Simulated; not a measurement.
`C[C](=O)[GaH][SiH3]` + NH₃ → `[NH2][GaH][SiH3]` + `CC=O` at 500 K and 1 bar (ligand exchange at a Ga–C bond).

Gas-phase electronic energies from the program, PBE0-D4/def2-TZVP geometries. CCSD(T)/CBS adds triple-zeta CCSD(T) − MP2 to the extrapolated MP2 energy (def2 sets, frozen cores). This one scheme is used for every species. For Ga outer-core shells are correlated without core-valence functions, which leaves a few kJ/mol of doubt a bond. Scalar relativity is left out up to krypton. Each species was taken in one conformer, which may not be the lowest.

```tsv
species	CCSD(T)/CBS energy (Eh)	H − E (kJ/mol)	S (J/(mol·K))
`C[C](=O)[GaH][SiH3]`	-2368.47549	258.8	486.4
NH₃	-56.50880	108.2	211.8
`[NH2][GaH][SiH3]`	-2271.34304	193.2	399.9
`CC=O`	-153.66816	171.9	295.9
```

H − E and S are ideal-gas, rigid-rotor, harmonic terms from PBE0-D4/def2-TZVP, for one conformer and one mirror image of each species. 1 Eh = 2625.50 kJ/mol, R = 8.31446 J/(mol·K).

**Question.** By hand: ΔE, ΔH, ΔS and ΔG.

**Answer.** ΔE = (-2271.34304) + (-153.66816) − (-2368.47549) − (-56.50880) = -0.02691 Eh = -70.7 kJ/mol. Δ(H − E) = 193.2 + 171.9 − 258.8 − 108.2 = -1.9, so ΔH = -72.6 kJ/mol. ΔS = 399.9 + 295.9 − 486.4 − 211.8 = -2.4 J/(mol·K). ΔG = -72.6 − 500 × (-2.4)/1000 = -71.4 kJ/mol.

**Question.** By hand: the equilibrium constant, and the temperature at which ΔG would vanish if ΔH and ΔS stayed fixed.

**Answer.** log₁₀ K = −ΔG/(RT ln 10) = 7.5. ΔG = 0 at ΔH/ΔS = 30250 K, far beyond where these terms or the molecules hold.

The number of gas molecules stays the same, so ΔS is small and ΔH decides. A doubt of 5 kJ/mol in ΔE shifts log₁₀ K by 0.5 here. Other conformers and mirror images would add mixing entropy, several J/(mol·K) or more a flexible species. Modes under 60 cm⁻¹, often nearly free rotors, make the harmonic entropy too high. These are equilibria of isolated gas molecules and say nothing of rates. Largest T1 diagnostic: 0.017 (customary marks: 0.02 for closed shells, 0.045 for open ones).

Wall-clock times of runs on species here (4 to 12 atoms): PBE0-D4/def2-TZVP relaxation (4 runs), 2.4 s to 2.1 min each; PBE0-D4/def2-TZVP vibrational analysis (4 runs), 7.5 s to 4 min each. They ran on 2 to 4 threads of various AMD EPYC and Arm Neoverse processors. The hosts were shared, and the program was a development build.
